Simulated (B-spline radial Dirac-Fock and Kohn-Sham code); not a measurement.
**Fm⁶⁺: non-radiative channels of the 2p1/2 vacancy**

System: the Fm⁶⁺ ion in the configuration 1s2 2s2 2p6 3s2 3p6 3d10 4s2 4p6 4d10 4f14 5s2 5p6 5d10 5f8 6s2 6p6.

These are calculated numbers from a B-spline atomic structure program; the model is a relativistic independent-particle model: LDA orbitals of the hole state, radiative multipoles to third order, Auger rates from the Coulomb interaction with a continuum orbital, Dirac-Fock energies. Kinetic energies are configuration averages from the vacuum level; the two-hole energies are estimated from single-hole states.

| transition | kinetic energy (eV) | width (meV) | share (%) |
| --- | --- | --- | --- |
| L2-L3M3 | 120.8 | 218 | 3.7 |
| L2-L3M4 | 757.0 | 1300 | 22.2 |
| L2-L3M5 | 1031.6 | 279 | 4.8 |
| L2-L3N2 | 3842.7 | 271 | 4.6 |
| L2-L3N4 | 4538.0 | 269 | 4.6 |
| L2-M1M2 | 12437.6 | 166 | 2.8 |
| L2-M2M2 | 12841.8 | 162 | 2.8 |
| L2-M2M3 | 14232.4 | 368 | 6.3 |
| L2-M2M4 | 14893.0 | 157 | 2.7 |
| L2-M2M5 | 15142.7 | 215 | 3.7 |
| L2-M3M4 | 16261.4 | 176 | 3.0 |
| L2-M4M4 | 16909.5 | 118 | 2.0 |
| L2-M4M5 | 17170.4 | 472 | 8.1 |
| L2-M2N3 | 18313.1 | 97.3 | 1.7 |
| L2-M4N5 | 20722.9 | 113 | 1.9 |
| L2-M5N4 | 20915.1 | 82.9 | 1.4 |

Coster-Kronig rates are the weakest part of this model and often come out 1.5 to 2.5 times too large. The listed channels hold 76 % of the non-radiative rate. Summed by principal shells, of 5.84 eV in all: LMM 32.8 %, LLM 30.7 %, LMN 15.0 %, LLN 12.1 %, LMO 3.5 %, LLO 2.7 %.
